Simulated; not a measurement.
Species: the indium ion In2+. Configuration: [Kr] 4d9 5s1 6s1 (not the ground configuration).

All-electron calculation, Dirac Kohn-Sham, B86b exchange with PBE correlation, spin-unpolarised, spherical densities, finite nucleus; open shells fill j = l - 1/2 first; Fermi nuclear charge, rms radius 4.6156 fm. Program: a radial shooting solver on a logarithmic mesh with Libxc functionals.

Energy parts (eV):
part                       energy
total                 -160049.545
kinetic                168173.558
electron-nucleus      -387034.025
Hartree                 63154.641
exchange-correlation    -4343.719

Orbitals (lengths in bohr, moments of r in powers of bohr):
1s1/2: occ. 2; eigenvalue (eV) -27768.72; <r> 0.02971
2s1/2: occ. 2; eigenvalue (eV) -4182.346; <r> 0.1281
2p1/2: occ. 2; eigenvalue (eV) -3902.325; <r> 0.1084
2p3/2: occ. 4; eigenvalue (eV) -3691.401; <r> 0.1137
3s1/2: occ. 2; eigenvalue (eV) -818.0112; <r> 0.3483
3p1/2: occ. 2; eigenvalue (eV) -705.0002; <r> 0.3393
3p3/2: occ. 4; eigenvalue (eV) -666.8922; <r> 0.3504
3d3/2: occ. 4; eigenvalue (eV) -467.0554; <r> 0.3222
3d5/2: occ. 6; eigenvalue (eV) -459.2473; <r> 0.3257
4s1/2: occ. 2; eigenvalue (eV) -148.8071; <r> 0.8443
4p1/2: occ. 2; eigenvalue (eV) -111.7151; <r> 0.8944
4p3/2: occ. 4; eigenvalue (eV) -104.9620; <r> 0.9234
4d3/2: occ. 4; eigenvalue (eV) -47.0399; <r> 1.117
4d5/2: occ. 5; eigenvalue (eV) -46.1098; <r> 1.130
5s1/2: occ. 1; eigenvalue (eV) -29.2004; <r> 2.194
5p1/2: occ. 0; eigenvalue (eV) -21.1486; <r> 2.564
5p3/2: occ. 0; eigenvalue (eV) -20.3932; <r> 2.644
6s1/2: occ. 1; eigenvalue (eV) -11.1565; <r> 4.854
5d3/2: occ. 0; eigenvalue (eV) -10.8385; <r> 3.976
5d5/2: occ. 0; eigenvalue (eV) -10.7730; <r> 4.004

The highest occupied level is 6s1/2 at -11.156 eV. The configuration is held as typed, so some empty levels lie below it. The electron density at the nucleus is 1.748e+05 e/bohr^3. The density falls to 0.001 e/bohr^3 at r = 4.96 bohr. Summed over all electrons, <r^2> = 54.76 bohr^2, which gives a Langevin (diamagnetic) susceptibility term of -43.4 x 10^-6 cm^3/mol.

The run behind this needed 0.16 s of wall time on one thread of Intel Xeon Platinum 8488C. The host was shared with other jobs, which can slow a run.
